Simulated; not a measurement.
The numbers below are computed, except where a source is named.
Ra+, configuration [Rn] 7s1.

Level of theory: scalar-relativistic Kohn-Sham, LDA (Slater exchange, VWN5 correlation), spin-polarised, spherical densities, finite nucleus; open shells are filled with parallel spins first (spin-orbit coupling, left out, can overturn this in heavy ions); Fermi nuclear charge, rms radius 5.7211 fm; hard spherical wall at 4 bohr (a radial shooting solver on a logarithmic mesh with Libxc functionals).

Energy parts (eV):
part                       energy
total                  -678904.13
kinetic                 783910.11
electron-nucleus      -1707187.72
Hartree                 255904.53
exchange-correlation    -11531.05

Orbitals (lengths in bohr, moments of r in powers of bohr; r(max) is where P^2 peaks):
| orbital | occ. | eigenvalue (eV) | <r> | r(max) |
|---|---|---|---|---|
| 1s up | 1 | -104040.0 | 0.01457 | 0.008793 |
| 1s down | 1 | -104040.0 | 0.01457 | 0.008793 |
| 2s up | 1 | -19122.84 | 0.06124 | 0.05170 |
| 2s down | 1 | -19122.82 | 0.06124 | 0.05170 |
| 2p up | 3 | -16128.61 | 0.05641 | 0.04365 |
| 2p down | 3 | -16128.59 | 0.05641 | 0.04365 |
| 3s up | 1 | -4742.373 | 0.1580 | 0.1460 |
| 3s down | 1 | -4742.353 | 0.1580 | 0.1460 |
| 3p up | 3 | -3900.788 | 0.1612 | 0.1476 |
| 3p down | 3 | -3900.768 | 0.1612 | 0.1476 |
| 3d up | 5 | -3116.596 | 0.1463 | 0.1204 |
| 3d down | 5 | -3116.577 | 0.1463 | 0.1204 |
| 4s up | 1 | -1161.534 | 0.3442 | 0.3261 |
| 4s down | 1 | -1161.504 | 0.3442 | 0.3261 |
| 4p up | 3 | -885.9682 | 0.3690 | 0.3465 |
| 4p down | 3 | -885.9355 | 0.3690 | 0.3465 |
| 4d up | 5 | -590.8012 | 0.3845 | 0.3504 |
| 4d down | 5 | -590.7655 | 0.3845 | 0.3504 |
| 4f up | 7 | -271.5358 | 0.3878 | 0.3076 |
| 4f down | 7 | -271.4990 | 0.3878 | 0.3076 |
| 5s up | 1 | -241.2176 | 0.7317 | 0.6884 |
| 5s down | 1 | -241.1467 | 0.7317 | 0.6884 |
| 5p up | 3 | -158.6741 | 0.8263 | 0.7651 |
| 5p down | 3 | -158.5866 | 0.8261 | 0.7651 |
| 5d up | 5 | -68.5376 | 1.0000 | 0.8828 |
| 5d down | 5 | -68.4105 | 0.9995 | 0.8825 |
| 6s up | 1 | -35.4486 | 1.676 | 1.524 |
| 6s down | 1 | -35.2114 | 1.672 | 1.524 |
| 6p up | 3 | -16.9466 | 1.989 | 1.840 |
| 6p down | 3 | -16.6040 | 1.980 | 1.835 |
| 6d up | 0 | 3.3594 | 2.360 | 2.406 |
| 6d down | 0 | 3.9307 | 2.349 | 2.386 |
| 7s up | 1 | 9.8584 | 2.507 | 2.865 |
| 7s down | 0 | 10.6413 | 2.505 | 2.859 |
| 7p up | 0 | 23.5026 | 2.464 | 3.034 |
| 7p down | 0 | 24.2398 | 2.469 | 3.030 |

The highest occupied level is 7s up at 9.858 eV. The configuration is held as typed, so some empty levels lie below it. Summed over all electrons, <r^2> = 62.29 bohr^2, which gives a Langevin (diamagnetic) susceptibility term of -49.3 x 10^-6 cm^3/mol. The spin density at the nucleus is 482.5 e/bohr^3 (1s 1.4, 2s 0.3, 3s 0.1, 4s -0.1, 5s -0.6, 6s -2.9, 7s 484.3). The density falls to 0.001 e/bohr^3 at r = 3.72 bohr. Spin moment in Bohr magnetons: 1.

Cost: the run behind this needed 0.3 s of wall time on one thread (processor not recorded).
